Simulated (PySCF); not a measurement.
## How methods differ on the ionisation energy of Db(77+)

Db(77+) [Ar] 3d10 → Db(78+) [Ar] 3d9 [3d3/2^4 3d5/2^5, M_J = 5/2], as a difference of total energies. All numbers are calculated (PySCF 2.14, the two-component X2C-1e Hamiltonian, in an even-tempered Gaussian basis (15 s from 31 bohr⁻², ratio 2.8; 13 p from 40 bohr⁻², ratio 2.8; 8 d from 40 bohr⁻², ratio 2.8; 3 f from 140 bohr⁻², ratio 3)). Correlated levels: [Ne] frozen; the 60 highest virtual spinors dropped. "Screened" scales the spin-orbit matrix elements by Boettger's factors to mimic the two-electron term; Breit and QED terms are absent.

```
                    method  ionisation energy (eV)
           GHF (spin-free)                 10571.6
          GMP2 (spin-free)                 10573.0
 GHF (screened spin-orbit)                 10427.3
GMP2 (screened spin-orbit)                 10428.8
```

Breit and QED terms and the two-electron picture change are absent.

The spin-free rows lack the spin-orbit shift.

For comparison: 10420 ± 120 eV (theoretical estimate listed by NIST; NIST Atomic Spectra Database, ionization energies).
